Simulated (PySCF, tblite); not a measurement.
Species: C₄H₉FSi.
Geometry (GFN2-xTB, Å), atoms numbered from 1 in this order:
```xyz
15
C4H9FSi angstrom
F      1.0767    2.5237   -0.2654
Si     0.7153    1.2175    0.6249
C      1.3467   -0.3642   -0.2160
C      0.1244   -1.2896   -0.2502
C     -1.1096   -0.4352   -0.5372
C     -1.1163    0.7462    0.4427
H      1.2109    1.5499    1.9500
H      2.1844   -0.8479    0.2819
H      1.6687   -0.1435   -1.2352
H      0.0072   -1.7699    0.7239
H      0.2397   -2.0748   -0.9996
H     -1.0449   -0.0553   -1.5590
H     -2.0239   -1.0259   -0.4557
H     -1.7501    1.5516    0.0758
H     -1.5335    0.4253    1.3972
```

The calculation used wB97X-D/def2-SVPD in PySCF (dipole) on a GFN2-xTB geometry, gas phase.

Masses are those of the commonest isotopes; rigid-rotor values at the optimised geometry. The values belong to one conformer with, in the numbering `[F:1][SiH:2]1[CH2:3][CH2:4][CH2:5][CH2:6]1`, F1–Si2–C3–C4 -128°, Si2–C3–C4–C5 38°, C3–C4–C5–C6 -51°, C4–C5–C6–Si2 37°.

Task: What are A, B and C (MHz)?

Result: Ia = 106.02, Ib = 219.44, Ic = 271.02 u·Å²; 505379 MHz·u·Å²/I gives A = 4767, B = 2303, C = 1865 MHz.

Task: What kind of rotor is it?

Result: An asymmetric top; Ray's κ = -0.698.

Task: Is it planar, by Δ = Ic − Ia − Ib?

Result: Not planar: Δ = Ic − Ia − Ib = -54.44 u·Å². For a rigid frame Δ = −2 Σ m c², so Σ m c² = 27.22 u·Å² lies off the ab plane: 10.23 from hydrogen and 16.99 from heavier atoms. The atom farthest from that plane is 1.75 Å away.

Task: Where do the levels up to J = 4 lie, in MHz?

Result: Above 0(0,0):
J = 1: 1(0,1) 4168, 1(1,1) 6632, 1(1,0) 7070
J = 2: 2(0,2) 12450, 2(1,2) 14529, 2(1,1) 15844, 2(2,1) 23235, 2(2,0) 23289
J = 3: 3(0,3) 24745, 3(1,3) 26343, 3(1,2) 28969, 3(2,2) 35739, 3(2,1) 36001, 3(3,1) 49185, 3(3,0) 49189
J = 4: 4(0,4) 40923, 4(1,4) 42042, 4(1,3) 46397, 4(2,3) 52368, 4(2,2) 53122, 4(3,2) 65952, 4(3,1) 65980, 4(4,1) 84647, 4(4,0) 84648
The levels of one J sum to (2J + 1)J(J + 1)(A + B + C)/3.

Task: Which types of transition are allowed, and where do some lines up to J = 2 fall?

Result: The dipole components are |μa| = 1.82 D, |μb| = 0.07 D, |μc| = 0.83 D. The squared components, which scale the intensities, stand as 1.00 : 0.00 : 0.21 (a : b : c). Some lines, for components of 0.1 D or more:

```json
{"type": "a", "branch": "Q", "J(Ka,Kc)": "1(1,0) ← 1(1,1)", "MHz": "438", "lower level (cm⁻¹)": "0.221"}
{"type": "c", "branch": "Q", "J(Ka,Kc)": "2(1,2) ← 2(0,2)", "MHz": "2079", "lower level (cm⁻¹)": "0.415"}
{"type": "a", "branch": "R", "J(Ka,Kc)": "1(0,1) ← 0(0,0)", "MHz": "4168", "lower level (cm⁻¹)": "0.000"}
{"type": "c", "branch": "R", "J(Ka,Kc)": "1(1,0) ← 0(0,0)", "MHz": "7070", "lower level (cm⁻¹)": "0.000"}
{"type": "a", "branch": "R", "J(Ka,Kc)": "2(1,2) ← 1(1,1)", "MHz": "7897", "lower level (cm⁻¹)": "0.221"}
{"type": "a", "branch": "R", "J(Ka,Kc)": "2(0,2) ← 1(0,1)", "MHz": "8282", "lower level (cm⁻¹)": "0.139"}
{"type": "a", "branch": "R", "J(Ka,Kc)": "2(1,1) ← 1(1,0)", "MHz": "8774", "lower level (cm⁻¹)": "0.236"}
{"type": "c", "branch": "R", "J(Ka,Kc)": "2(1,1) ← 1(0,1)", "MHz": "11676", "lower level (cm⁻¹)": "0.139"}
{"type": "c", "branch": "R", "J(Ka,Kc)": "2(2,0) ← 1(1,0)", "MHz": "16219", "lower level (cm⁻¹)": "0.236"}
{"type": "c", "branch": "R", "J(Ka,Kc)": "2(2,1) ← 1(1,1)", "MHz": "16604", "lower level (cm⁻¹)": "0.221"}
```

Task: Estimate the classical rotational partition function at 25 K, 50 K and 500 K.

Result: Point group C1, symmetry number σ = 1; q = (√π/σ)·√((kT/h)³/(ABC)), k/h = 20836.6 MHz/K: 4660 at 25 K, 13200 at 50 K, 417000 at 500 K.

Its GFN2-xTB frequencies are all real (lowest 87 cm⁻¹). These are rigid-rotor constants of the computed structure; measured ground-state constants (B0) also hold zero-point vibration.

Wall time with 15 atoms in the input: TDDFT wB97X-D/def2-SVPD in PySCF, 32 s on one thread of Arm Neoverse V1. The hosts were shared with other jobs, which can slow a run.
